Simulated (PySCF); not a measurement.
This PySCF input asks for the NMR shieldings of SMILES CC(=O)[C@@H]1[CH2][Ge@@H]([PH2])[GeH2]1, C4H11Ge2OP; the geometry comes from GFN2-xTB.

```python
import basis_set_exchange as bse
import numpy as np
from pyscf import gto, dft
from pyscf.prop import nmr

atoms = """
C    -2.951434    0.201039    0.170862
C    -1.563477   -0.250427   -0.191034
O    -1.265148   -1.432048   -0.287489
C    -0.534840    0.782544   -0.333923
C     0.544037    0.344897   -1.315055
Ge    1.504314   -1.059163   -0.235732
P     3.829273   -1.022918   -0.482647
Ge    0.408052    0.393830    1.460513
H    -3.541307   -0.636333    0.533632
H    -3.430927    0.615784   -0.714865
H    -2.900155    0.981261    0.928258
H    -0.937806    1.778692   -0.505290
H     0.125526    0.008220   -2.263427
H     1.237055    1.164590   -1.519636
H     1.081024   -2.522049   -0.313798
H     3.934858    0.276573   -0.012090
H     4.042044   -1.556861    0.779602
H    -0.649033    0.214601    2.560436
H     1.058141    1.727018    1.899027
"""
names = dict.fromkeys(["C", "O", "Ge", "P", "H"], "pcSseg-1")
basis = {el: gto.basis.parse(bse.get_basis(n, elements=[el], fmt="nwchem")) for el, n in names.items()}
mol = gto.M(atom=atoms, basis=basis, charge=0, verbose=0)
mf = dft.RKS(mol, xc="PBE0")
mf.grids.level = 2
mf.grids.alignment = dft.numint.BLKSIZE   # the property module wants whole blocks of grid points
mf.conv_tol = 1e-9
mf.kernel()

calc = nmr.RKS(mf)   # GIAO
C = mf.mo_coeff
Co = C[:, mf.mo_occ > 0]
resp = mf.gen_response(singlet=True, hermi=2)
def vind(x):   # induced exchange potential for any number of trial vectors
    d = np.einsum("pi,xij,qj->xpq", C, 2 * x.reshape(-1, C.shape[1], Co.shape[1]), Co, optimize=True)
    return np.einsum("xpq,pi,qj->xij", resp(d - d.transpose(0, 2, 1)), C, Co, optimize=True).ravel()
mo1, _ = nmr.rhf.solve_mo1(calc, with_cphf=vind)
sigma = calc.kernel(mo1)
for i, s in enumerate(sigma):   # ppm
    print("%2d %-2s %9.2f" % (i, mol.atom_pure_symbol(i), np.trace(s) / 3))
```

Problem. What does it print?

Solution. 
```
 0 C     156.99
 1 C     -31.44
 2 O    -252.81
 3 C     130.86
 4 C     154.84
 5 Ge   1331.52
 6 P     577.45
 7 Ge   1402.92
 8 H      29.72
 9 H      29.50
10 H      29.32
11 H      28.26
12 H      29.78
13 H      29.72
14 H      25.00
15 H      30.13
16 H      30.33
17 H      26.67
18 H      26.32
```

These numbers come from an equivalent density-fitted implementation of the same equations, which agrees with the script to about 0.01 ppm for H and up to a few tenths of a ppm for heavy atoms, so last digits may differ.

Relativistic effects, spin–orbit coupling among them, are left out; they matter for Ge and for the light atoms bonded to it.

Size and cost of the density-fitted run: 246 basis functions, 2.5 min wall time on 1 thread of an Arm Neoverse N1, shared host; peak memory 1.2 GiB.
